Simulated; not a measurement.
Reactions of CH$_{6}$F$_{2}$O$_{2}$Si$_{2}$ (`CO[SiH](F)O[SiH2]F`).

Gas-phase electronic energies from the program, PBE0-D4/def2-TZVP geometries. CCSD(T)/CBS is the MP2 limit (def2-TZVPP, def2-QZVPP) plus CCSD(T) − MP2 in def2-TZVPP, frozen cores. This one scheme is used for every species. Functionals use def2-TZVPP. For As, Se outer-core shells are correlated without core-valence functions, which leaves a few kJ/mol of doubt a bond. Scalar relativity is left out up to krypton. Each species was taken in one conformer, which may not be the lowest.

```json
{"reaction": "`CO[SiH](F)O[SiH2]F` + `C[SiH3]` → `CO[SiH](F)[SiH3]` + `CO[SiH2]F`", "ωB97M-V (kcal/mol)": "58.5", "MP2/CBS(def2) (kcal/mol)": "61.5", "CCSD(T)/CBS(def2) (kcal/mol)": "58.6"}
{"reaction": "`CO[SiH](F)O[SiH2]F` + silanol → `CO[SiH](F)O[SiH3]` + `O[SiH2]F`", "ωB97M-V (kcal/mol)": "-0.9", "MP2/CBS(def2) (kcal/mol)": "-0.9", "CCSD(T)/CBS(def2) (kcal/mol)": "-0.8"}
{"reaction": "`CO[SiH](F)O[SiH2]F` + SiH₄ → `CO[SiH](F)[SiH3]` + `O[SiH2]F`", "ωB97M-V (kcal/mol)": "35.9", "MP2/CBS(def2) (kcal/mol)": "36.7", "CCSD(T)/CBS(def2) (kcal/mol)": "35.5"}
{"reaction": "`CO[SiH](F)O[SiH2]F` + `CC(F)(F)Cl` → `F[SiH2]O[SiH](F)F` + `COC(C)(F)Cl`", "ωB97M-V (kcal/mol)": "-10.4", "MP2/CBS(def2) (kcal/mol)": "-13.1", "CCSD(T)/CBS(def2) (kcal/mol)": "-12.1"}
{"reaction": "`CO[SiH](F)O[SiH2]F` + NH₃ → `N[SiH2]F` + `CO[SiH](O)F`", "ωB97M-V (kcal/mol)": "12.8", "MP2/CBS(def2) (kcal/mol)": "13.5", "CCSD(T)/CBS(def2) (kcal/mol)": "13.9"}
{"reaction": "`CO[SiH](F)O[SiH2]F` + `COC(C)=O` → `CC(=O)O[SiH2]F` + `CO[SiH](F)OC`", "ωB97M-V (kcal/mol)": "9.8", "MP2/CBS(def2) (kcal/mol)": "10.8", "CCSD(T)/CBS(def2) (kcal/mol)": "10.7"}
{"reaction": "`CO[SiH](F)O[SiH2]F` + `CC[SiH2][SiH3]` → `CC[SiH2][SiH2]F` + `CO[SiH](F)O[SiH3]`", "ωB97M-V (kcal/mol)": "8.4", "MP2/CBS(def2) (kcal/mol)": "8.3", "CCSD(T)/CBS(def2) (kcal/mol)": "8.4"}
{"reaction": "`CO[SiH](F)O[SiH2]F` + `O[AsH2]` → `CO[AsH2]` + `O[SiH](F)O[SiH2]F`", "ωB97M-V (kcal/mol)": "-2.8", "MP2/CBS(def2) (kcal/mol)": "-3.3", "CCSD(T)/CBS(def2) (kcal/mol)": "-2.8"}
{"reaction": "`CO[SiH](F)O[SiH2]F` + CH₃SH → `CO[SiH](F)SC` + `O[SiH2]F`", "ωB97M-V (kcal/mol)": "16.3", "MP2/CBS(def2) (kcal/mol)": "15.5", "CCSD(T)/CBS(def2) (kcal/mol)": "16.7"}
{"reaction": "`CO[SiH](F)O[SiH2]F` + `COC[SeH]` → `CO[SiH](F)OC` + `F[SiH2]OC[SeH]`", "ωB97M-V (kcal/mol)": "8.2", "MP2/CBS(def2) (kcal/mol)": "8.9", "CCSD(T)/CBS(def2) (kcal/mol)": "8.9"}
```

Largest T1 diagnostic: 0.014, for `CC(=O)O[SiH2]F`.

Wall-clock times of runs on species here (4 to 14 atoms): PBE0-D4/def2-TZVPP single point (26 runs), 0.35 to 17 s each on 2 to 4 threads, plus one NVIDIA H100 GPU for 4 of the runs; wB97M-V/def2-TZVPP single point (26 runs), 1.1 to 34 s each on 2 to 4 threads, plus one NVIDIA H100 GPU for 4 of the runs; PBE0-D4/def2-TZVP relaxation (26 runs), 2 to 97 s each on 2 to 4 threads, plus one NVIDIA H100 GPU for 4 of the runs; PBE0-D4/def2-TZVP vibrational analysis (20 runs), 7.5 s to 8.4 min each on 2 to 4 threads. They ran on various AMD EPYC, Arm Neoverse and Intel Xeon processors (where recorded). Some hosts and some GPUs were shared, and the program was a development build.
